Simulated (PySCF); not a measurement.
# A series of derivatives of C1CC[SiH2]C1

Parent skeleton `[CH2:1]1[CH2:2][CH2:3][SiH2:4][CH2:5]1`; one hydrogen on atom 1 is replaced by X. Hydrogens on one atom are averaged.

[PySCF 2.14: geometry from GFN2-xTB; shieldings: GIAO PBE0/pcSseg-1; single conformer; gas phase; relativity neglected; rapidly exchanging positions averaged]

Scale: TMS for 13C (σref 186.93), 29Si (σref 349.16), 1H (σref 31.72) (reference shieldings calculated alike).

Parent (X = H): C1 32.2, C2 32.2, C3 10.2, Si4 -33.6, C5 10.2, H(C1) 1.64, H(C2) 1.64, H(C3) 0.86, H(Si4) 4.15 ppm. Effects are Δδ = δ(X) − δ(H), positive for deshielding.

Known members:
```
      X     C1    C2    C3   Si4    C5  H(C1)  H(C2)  H(C3)  H(Si4)
CH2OCH3  +14.2  +4.4  -0.1  +0.8  +2.3  +0.03  -0.04  +0.07   +0.06
  allyl  +13.2  +7.0  +0.5  +2.4  +6.8  -0.26  -0.13  +0.13   +0.07
   CHF2  +17.8  +0.4  -0.7  +3.6  +1.4  +0.22  -0.04  +0.15   +0.14
 OCOCH3  +47.3  +2.7  -4.2  -3.4  +5.3  +3.23  +0.20  +0.07   +0.10
```

Four more derivatives gave (Δδ, ppm):
| compound | C1 | C2 | C3 | Si4 | C5 | H(C1) | H(C2) | H(C3) | H(Si4) |
| --- | --- | --- | --- | --- | --- | --- | --- | --- | --- |
| 1 | +9.3 | +4.2 | -0.1 | +3.6 | +5.0 | -0.04 | +0.12 | +0.19 | +0.16 |
| 2 | +14.7 | +8.0 | -0.1 | +3.4 | +5.8 | -0.34 | -0.12 | +0.09 | +0.10 |
| 3 | +36.6 | -2.7 | -2.1 | -0.4 | +1.6 | +2.11 | +0.52 | +0.24 | +0.26 |
| 4 | +15.5 | +2.2 | -3.3 | -2.6 | +6.3 | +0.96 | +0.11 | -0.05 | +0.33 |

**Question.** Their substituents are CH2CN, CONH2, SO3H, nPr. Which is which?

**Answer.** 1: X = CH2CN (N#CC[C@@H]1CC[SiH2]C1); 2: X = nPr (CCC[C@H]1CC[SiH2]C1); 3: X = SO3H (O=S(=O)(O)[C@H]1CC[SiH2]C1); 4: X = CONH2 (NC(=O)[C@H]1CC[SiH2]C1).

Run times: 9 timed runs behind this (PBE0/pcSseg-1 NMR shielding; inputs of 15 to 24 atoms) took 15 to 98 s of wall time each (median 55 s), on one thread of Arm Neoverse N1 or Arm Neoverse V2 (where recorded). Some hosts were shared, so the times are rough.
